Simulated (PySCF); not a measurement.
Isomers of C4ClF2N, one GFN2-xTB conformer each. Single-point energies are computed at PBE0/pcSseg-1 (PySCF, gas phase, no added dispersion term), electronic only.

**Question.** Rank them by PBE0/pcSseg-1 energy, lowest first (kcal/mol).
A. `N#C[C@@]1(F)C(F)=C1Cl`
B. `C(C#N)#CC(F)(Cl)F`

**Answer.** B (0.0), A (20.1).

As drawn, the lower has a C≡C bond and two fluorines on one carbon, which the higher lacks; the higher has a three-membered ring and a C=C bond outside aromatic rings, which the lower lacks. GFN2-xTB itself gives, in the same order: 0.0, 17.6. Both levels put the same isomer lowest.

**Question.** Which frontier levels, dipoles and rotational constants go with these structures?

**Answer.** 
| SMILES | HOMO (eV, PBE0/pcSseg-1) | LUMO (eV) | dipole (D) | A, B, C (MHz) |
| --- | --- | --- | --- | --- |
| N#CC#CC(F)(F)Cl | -9.45 | -2.63 | 1.47 | 3483, 812.5, 744.0 |
| N#C[C@@]1(F)C(F)=C1Cl | -8.90 | -1.11 | 3.07 | 1946, 1280, 1024 |

Timing: of two timed runs behind this (PBE0/pcSseg-1 NMR shielding; inputs of 8 atoms), the shorter took 8.5 s of wall time and the longer 13 s, on one thread of AMD EPYC 9R14 or Arm Neoverse V1. The hosts were shared with other jobs.
